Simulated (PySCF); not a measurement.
**`O(C=O)[C@@H]1[C@@H](O)[C@@H]1F`, C$_{4}$H$_{5}$FO$_{3}$**

Geometry:
```csv
atom,x (Å),y (Å),z (Å)
O1,2.160,0.941,-0.124
C2,2.143,-0.204,0.215
O3,1.119,-1.042,0.103
C4,-0.049,-0.520,-0.482
C5,-0.794,0.598,0.221
O6,-1.396,1.592,-0.521
C7,-1.380,-0.779,0.173
F8,-1.414,-1.494,1.322
H9,2.988,-0.739,0.675
H10,-0.025,-0.510,-1.566
H11,-0.384,0.901,1.182
H12,-0.730,2.247,-0.768
H13,-2.241,-0.990,-0.448
```

Level of theory: TDDFT BHandHLYP/def2-SVPD circular dichroism and optical rotation, one conformer, gas phase (PySCF). Geometry: GFN2-xTB.

The molecule is flexible and this is one conformer; a measurement averages over conformers. States above about 9.5 eV (minus the energy of the highest occupied orbital) lie near or above the ionisation threshold and depend on the basis.

Q: Draw the ECD and absorption spectra from the lowest 16 states, each a Gaussian of half-width 0.25 eV at 1/e height.

A: 
```csv
E (eV),λ (nm),Δε (L mol⁻¹ cm⁻¹),ε (L mol⁻¹ cm⁻¹)
5.61,221,-0.02,1.82
5.71,217,-0.10,7.66
5.81,213,-0.29,23.5
5.91,210,-0.65,52.3
6.01,206,-1.06,84.5
6.11,203,-1.24,99.1
6.21,200,-1.06,84.5
6.31,197,-0.65,52.3
6.41,193,-0.29,23.5
6.51,191,-0.10,7.66
6.61,188,-0.02,1.82
6.71,185,0.00,0.314
6.81,182,0.00,0.0704
6.91,179,-0.01,0.349
7.01,177,-0.06,2.8
7.11,174,-0.32,16.7
7.21,172,-1.26,73.3
7.31,170,-3.54,236
7.41,167,-7.20,560
7.51,165,-10.58,977
7.61,163,-11.37,1260
7.71,161,-9.61,1220
7.81,159,-8.97,979
7.91,157,-13.79,883
8.01,155,-24.12,1160
8.11,153,-32.83,1740
8.21,151,-30.32,2420
8.31,149,-15.36,2990
8.41,147,+2.28,3250
8.51,146,+12.54,3150
8.61,144,+13.94,2970
8.71,142,+10.82,3130
8.81,141,+8.44,3780
8.91,139,+12.34,4860
9.01,138,+25.58,6210
9.11,136,+42.50,7420
9.21,135,+49.86,7890
9.31,133,+37.73,7400
9.41,132,+8.10,6320
9.51,130,-26.80,5160
```
Δε uses R in velocity form, ε uses f in length form. Only the states computed contribute, so the short-wavelength end is incomplete.

A run of the PySCF calculation behind this (13 atoms in its input) took 85 s (wall time) on one thread of Arm Neoverse V1, with a peak memory of 0.85 GiB. The host was shared, so the time is rough.
